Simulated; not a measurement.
Results of a calculation; reference values are marked as such.
All-electron atom: Cm XVII in [Hg].

Level of theory: Dirac Kohn-Sham, exchange-only LDA, spin-unpolarised, spherical densities, point nucleus (a radial shooting solver on a logarithmic mesh with Libxc functionals).

Energy parts (eV):
total: -850893.97
kinetic: 1072036.69
electron-nucleus: -2199834.09
Hartree: 290008.83
exchange: -13105.40

Orbitals (lengths in bohr, moments of r in powers of bohr; r(max) is where P^2 peaks; r(90%) holds 90 % of the orbital's charge):
| orbital | occ. | eigenvalue (eV) | r(90%) | r(max) | <r^2> | small-component weight |
|---|---|---|---|---|---|---|
| 1s1/2 | 2 | -128851.6 | 0.0238 | 0.007491 | 0.0002312 | 1.41e-01 |
| 2s1/2 | 2 | -24709.65 | 0.0839 | 0.04541 | 0.003383 | 3.35e-02 |
| 2p1/2 | 2 | -23865.83 | 0.0724 | 0.03201 | 0.002310 | 3.37e-02 |
| 2p3/2 | 4 | -19126.42 | 0.0868 | 0.04149 | 0.003471 | 2.79e-02 |
| 3s1/2 | 2 | -6551.458 | 0.204 | 0.1285 | 0.02193 | 1.16e-02 |
| 3p1/2 | 2 | -6168.793 | 0.196 | 0.1187 | 0.01962 | 1.15e-02 |
| 3p3/2 | 4 | -5064.318 | 0.223 | 0.1374 | 0.02569 | 9.84e-03 |
| 3d3/2 | 4 | -4469.977 | 0.199 | 0.1052 | 0.01916 | 9.74e-03 |
| 3d5/2 | 6 | -4251.618 | 0.206 | 0.1102 | 0.02076 | 9.33e-03 |
| 4s1/2 | 2 | -1933.612 | 0.427 | 0.2852 | 0.1006 | 4.29e-03 |
| 4p1/2 | 2 | -1759.443 | 0.429 | 0.2808 | 0.09981 | 4.18e-03 |
| 4p3/2 | 4 | -1464.106 | 0.481 | 0.3167 | 0.1263 | 3.53e-03 |
| 4d3/2 | 4 | -1190.457 | 0.486 | 0.3035 | 0.1240 | 3.32e-03 |
| 4d5/2 | 6 | -1136.910 | 0.501 | 0.3136 | 0.1322 | 3.16e-03 |
| 4f5/2 | 6 | -776.7602 | 0.499 | 0.2633 | 0.1219 | 2.83e-03 |
| 4f7/2 | 8 | -762.2285 | 0.506 | 0.2676 | 0.1258 | 2.77e-03 |
| 5s1/2 | 2 | -664.3275 | 0.852 | 0.5826 | 0.4098 | 1.48e-03 |
| 5p1/2 | 2 | -593.4869 | 0.884 | 0.5959 | 0.4370 | 1.39e-03 |
| 5p3/2 | 4 | -516.0552 | 0.984 | 0.6657 | 0.5425 | 1.17e-03 |
| 5d3/2 | 4 | -410.5254 | 1.07 | 0.7040 | 0.6336 | 9.98e-04 |
| 5d5/2 | 6 | -398.0856 | 1.10 | 0.7248 | 0.6697 | 9.53e-04 |
| 6s1/2 | 2 | -305.8816 | 1.58 | 1.126 | 1.448 | 5.52e-04 |

The highest occupied level is 6s1/2 at -305.88 eV. For comparison, the ionisation energy in NIST's Atomic Spectra Database is 311 eV (theoretical). In exact Kohn-Sham theory the highest level is minus the ionisation energy, but local and semilocal functionals leave it too shallow, through self-interaction and a potential that decays too fast; potentials with the right tail come closer. Summed over all electrons, <r^2> = 17.66 bohr^2, which gives a Langevin (diamagnetic) susceptibility term of -14 x 10^-6 cm^3/mol.

Run time: the run behind this took 0.16 s (wall time) on one thread (processor not recorded).
